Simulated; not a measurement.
Ligand exchange: GaH3 + C2H3FI2 → GaH2I + C2H4FI

Species: GaH3 `[GaH3]`, singlet; C2H3FI2 `FC(I)CI`, singlet; GaH2I `[GaH2][I]`, singlet; C2H4FI (1-fluoro-2-iodoethane) `FCCI`, singlet. The partners trade H for I: Ga–H and C–I bonds give way to Ga–I and C–H.

Shapes, held fixed at every level: PBE0-D4/def2-TZVP. Flexible molecules stand in one conformer, not always the lowest. Programs: an electronic-structure code. The zero-point and thermal change to 298 K, harmonic and unscaled (PBE0-D4/def2-TZVP), is +13.5 kJ/mol.

| level | kind | ΔH(298 K) (kJ/mol) | less CCSD(T)/def2-TZVPP |
| --- | --- | --- | --- |
| HF/def2-SVP | Hartree–Fock | -215.7 | -38.3 |
| SPW92/def2-TZVPP | LDA | -163.2 | +14.2 |
| r2SCAN-D4/def2-TZVPP | meta-GGA | -174.9 | +2.5 |
| BHLYP-D4/def2-TZVPP | global hybrid | -188.7 | -11.3 |
| PBE0-D4/def2-TZVPP | global hybrid | -178.7 | -1.3 |
| wB97M-V/def2-TZVPP | range-separated hybrid | -177.4 | 0.0 |
| CCSD(T)/def2-SVP | coupled cluster or CI | -186.5 | -9.1 |
| CCSD(T)/def2-TZVPP | coupled cluster or CI | -177.4 | 0.0 |

The highest level, CCSD(T)/def2-TZVPP, gives ΔH(298 K) = -177.4 kJ/mol; the levels span -215.7 to -163.2. The column of differences is taken from that level and isn't an error. No measured value is set beside it here. For atoms past krypton def2 sets carry core potentials with scalar relativity. Relativity is left out for Ga. Outer-core shells of Ga, I are correlated, in sets that cover them unevenly.

Timing: 32 timed runs behind this (inputs of 4 to 8 atoms) took 0.4 s to 6.3 min of wall time each (median 3.9 s), on 2 to 4 threads (processor not recorded). Of these: PBE0-D4/def2-TZVPP single point (4 runs), 0.75 to 3.7 s each; PBE0-D4/def2-TZVP vibrational analysis (4 runs), 14 s to 2.6 min each. This isn't a like-for-like benchmark. The program was a development build.
